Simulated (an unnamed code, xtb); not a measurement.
## GeH2OSn+: which of two structures lies lower

Structure a: a doublet given by its coordinates. Structure b: a doublet given by its coordinates. Both are isolated ions in the gas phase, relaxed with PBE0-D3(BJ)/def2-SVP.

a (Å):

```xyz
5

Ge    0.1195    0.2098   -1.5656
O    -0.7557    1.3944   -0.3167
Sn   -1.4456   -0.4243    0.7627
H     0.3459   -0.7100   -0.0987
H    -1.2907    2.1387   -0.6327
```

Close contacts (Å): Ge1–O2 1.93, Ge1–Sn3 2.88, O2–Sn3 2.22, Ge1–H4 1.75, O2–H5 0.97, Sn3–H4 2.01.

b (Å):

```yaml
atoms:
  - { symbol: Ge, position_ang: [-0.0476, 0.4582, 1.4452] }
  - { symbol: O, position_ang: [1.1338, -0.2688, 0.3305] }
  - { symbol: Sn, position_ang: [0.3156, 0.2069, -1.4479] }
  - { symbol: H, position_ang: [-0.9626, -0.5547, 2.1276] }
  - { symbol: H, position_ang: [0.4318, 1.7492, 2.1027] }
```

Close contacts (Å): Ge1–O2 1.78, Ge1–Sn3 2.93, O2–Sn3 2.01, Ge1–H4 1.53, Ge1–H5 1.53.

Q: Estimate which is lower in electronic energy at CCSD(T)/def2-SVP + ΔMP2/def2-TZVPP, and by roughly how much.

A: The CCSD(T)/def2-SVP + ΔMP2/def2-TZVPP calculation puts structure a lower, by 0.503 eV.

The same difference at several levels:

```csv
level,geometry,E(b) − E(a) (eV),departure from the last row (eV),"job, with rough time for the two"
PBE0-D3(BJ)/def2-SVP,PBE0-D3(BJ)/def2-SVP,+0.734,+0.232,"optimisation, 1.7 min"
HF/def2-SVP,PBE0-D3(BJ)/def2-SVP,+0.508,+0.005,part of the CCSD(T) run
MP2/def2-SVP,PBE0-D3(BJ)/def2-SVP,+0.333,−0.169,part of the CCSD(T) run
CCSD(T)/def2-SVP,PBE0-D3(BJ)/def2-SVP,+0.513,+0.010,single point
CCSD(T)/def2-SVP + ΔMP2/def2-TZVPP,PBE0-D3(BJ)/def2-SVP,+0.503,,"single point, 2.1 min"
```

The levels shown agree on the order. The largest departure from CCSD(T)/def2-SVP + ΔMP2/def2-TZVPP is that of PBE0-D3(BJ)/def2-SVP, 0.232 eV. Levels run at GFN2-xTB geometries aren't shown. The last row adds to CCSD(T) the change of the MP2 difference between the two basis sets, here −0.010 eV.

With harmonic frequencies from PBE0-D3(BJ)/def2-SVP (ideal gas, rigid rotor, one conformer each, 298.15 K, 1 atm): on the last row, ΔE + ΔZPE = +0.431, ΔH = +0.435, ΔG = +0.433 eV.

Open shells are spin-unrestricted. The correlated steps freeze 14 core orbitals; the filled d shell of Ge and Sn is correlated, in a basis made for valence electrons. Atoms past krypton carry core potentials in the def2 sets and no spin–orbit term is included. Mirror images aren't counted in ΔG. Run with the unnamed code; the last row on 1 thread of Intel(R) Xeon(R) Processor @ 2.70GHz on a shared host.
